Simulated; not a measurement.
**Abstraction of H: C2H3FSi + SiF3 → C2H2FSi + SiHF3**

Species: C2H3FSi `C#C[SiH2]F`, singlet; SiF3 (trifluorosilyl) `F[Si](F)F`, doublet; C2H2FSi `C#C[SiH]F`, doublet; SiHF3 `F[SiH](F)F`, singlet. A radical takes H: the energy is the difference in strength between two Si–H bonds in different surroundings.

Shapes, held fixed at every level: PBE0-D4/def2-TZVP. Programs: an electronic-structure code. The zero-point and thermal change to 298 K, harmonic and unscaled (PBE0-D4/def2-TZVP), is -0.3 kJ/mol.

Q: Estimate ΔH(298 K) of this reaction.

A: The highest level, CCSD(T)/CBS estimate, gives ΔH(298 K) = -26.2 kJ/mol; the levels span -30.8 to -26.1. The column of differences is taken from that level and isn't an error. No measured value is set beside it here. Spin contamination: C2H2FSi (⟨S²⟩ up to 0.82). Open shells run unrestricted. The CBS estimate extrapolates MP2 from def2-TZVPP and def2-QZVPP and adds CCSD(T) − MP2 in the triple-zeta set, cores frozen. Core time is wall time times threads, on shared x86 and Arm servers, and rough.

| level | kind | ΔH(298 K) (kJ/mol) | less CCSD(T)/CBS estimate | core time (sum over the molecules) |
| --- | --- | --- | --- | --- |
| SPW92/def2-TZVPP | LDA | -30.8 | -4.6 | 12 s |
| r2SCAN-D4/def2-TZVPP | meta-GGA | -28.3 | -2.1 | 55 s |
| PBE0-D4/def2-TZVPP | global hybrid | -28.0 | -1.8 | 27 s |
| B2PLYP/def2-TZVPP | double hybrid | -26.1 | +0.1 | 44 s |
| CCSD(T)/def2-SVP | coupled cluster or CI | -29.2 | -3.0 | 30 s |
| CCSD/def2-TZVPP | coupled cluster or CI | -27.4 | -1.2 | – |
| CCSD(T)/CBS estimate | coupled cluster or CI | -26.2 | 0.0 | 13 min |

Timing: 28 of the runs behind this (inputs of 4 to 7 atoms) took 0.5 s to 4.4 min of wall time each (median 4.6 s), on 2 to 4 threads of Arm Neoverse V1 (where recorded). For example: CCSD(T)/def2-SVP single point (4 runs), 1.1 to 8.5 s each; PBE0-D4/def2-TZVP vibrational analysis (4 runs), 21 s to 4.4 min each. Each time covers all that its run computed. Some hosts were shared with other jobs. The program was a development build.
